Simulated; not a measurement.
Calculated with an electronic-structure code (gas phase, PBE0-D4/def2-TZVP geometries, no zero-point term in ΔE). CCSD(T)/CBS adds triple-zeta CCSD(T) − MP2 to the extrapolated MP2 energy (def2 sets, frozen cores). DFT in def2-TZVPP. B3LYP here is the variant with VWN-RPA as its local correlation; programs differ in this. Each species was taken in one conformer, which may not be the lowest.

Consider the ligand exchange at the Si–C bond: `O[SiH2]C(O)(F)F` + `C=C[SiH](O)O` → `C=C[SiH](O)O[SiH2]O` + `OC(F)F`.

Problem. Is it downhill or uphill in electronic energy at CCSD(T)/CBS, and by how much? (An estimate is asked.)

Solution. Computed: Downhill: ΔE = -157.8 kJ/mol.

Problem. What do these levels give: PBE-D4, B2PLYP, B3LYP, CCSD(T)/def2-TZVPP, MP2/def2-QZVPP, SCS-MP2/def2-QZVPP? (Best estimate.)

Solution. The program gave: PBE-D4 -140.0, B2PLYP -157.3, B3LYP -151.2, CCSD(T)/def2-TZVPP -160.7, MP2/def2-QZVPP -163.1, SCS-MP2/def2-QZVPP -163.8 kJ/mol.

Largest T1 diagnostic among the species: 0.012.

The D4 term adds −5.7 kJ/mol with B3LYP and −3.6 kJ/mol with PBE0; it sums over pairs of atoms, weighted by their polarisabilities, and B3LYP, whose exchange is more repulsive, gets the larger term. In def2-TZVPP, CCSD(T) changes the Hartree–Fock value by +17.5 kJ/mol (the triples alone add +2.7 kJ/mol) and MP2 changes it by +14.0 kJ/mol. From PBE to PBE0 (25 % exact exchange), in def2-TZVPP and without D4, ΔE moves by −11.8 kJ/mol.

Wall-clock times of runs on species here (6 to 15 atoms): PBE-D4/def2-TZVPP single point (4 runs), 1.4 to 3.9 s each on 2 to 4 threads, plus one NVIDIA H100 GPU for one of the runs; PBE0-D4/def2-TZVP vibrational analysis (3 runs), 39 s to 2.2 min each on 2 to 4 threads. They ran on AMD EPYC 7R13 or Arm Neoverse V2 (where recorded). Some hosts and some GPUs were shared, and the program was a development build.
